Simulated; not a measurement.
Fe I, 26 electrons, occupied as [Ar] 3d6 4s1.5 4p0.5 (fractional occupations, a model configuration). Method: Dirac Kohn-Sham, PBEsol, spin-unpolarised, spherical densities, finite nucleus; open shells are shared between the two j in proportion to 2j + 1; Fermi nuclear charge, rms radius 3.7377 fm; computed with a radial shooting solver on a logarithmic mesh with Libxc functionals.

Normalised radial functions P(r) = r R(r) (large component), r in bohr:

r           3p1/2    4s1/2
0.002573   0.0019   0.0198
0.003932   0.0039   0.0289
0.006008   0.0082   0.0415
0.009254   0.0175   0.0579
0.01414    0.0366   0.0764
0.02161    0.0752   0.0924
0.03328    0.1497   0.0952
0.05086    0.2736   0.0676
0.07834    0.4477  -0.0069
0.1197     0.5953  -0.1111
0.1829     0.5415  -0.1683
0.2818     0.0769  -0.0640
0.4306    -0.6770   0.1742
0.6632    -1.1578   0.2687
1.013     -0.9314  -0.0094
1.549     -0.3994  -0.4395
2.385     -0.0800  -0.6356
3.645     -0.0061  -0.4722
5.57      -0.0001  -0.1849
8.579     0.0000  -0.0316
13.11     0.0000  -0.0018

3p1/2: eigenvalue -61.850 eV, 1 radial node at r = 0.295 bohr, <r> = 0.852 bohr, 90 % of the charge inside 1.32 bohr. 4s1/2: eigenvalue -5.876 eV, 3 radial nodes at r = 0.0760, 0.319, 1.00 bohr, <r> = 2.94 bohr, 90 % of the charge inside 4.48 bohr.

Timing: the run behind this took 0.15 s (wall time) on one thread (processor not recorded).
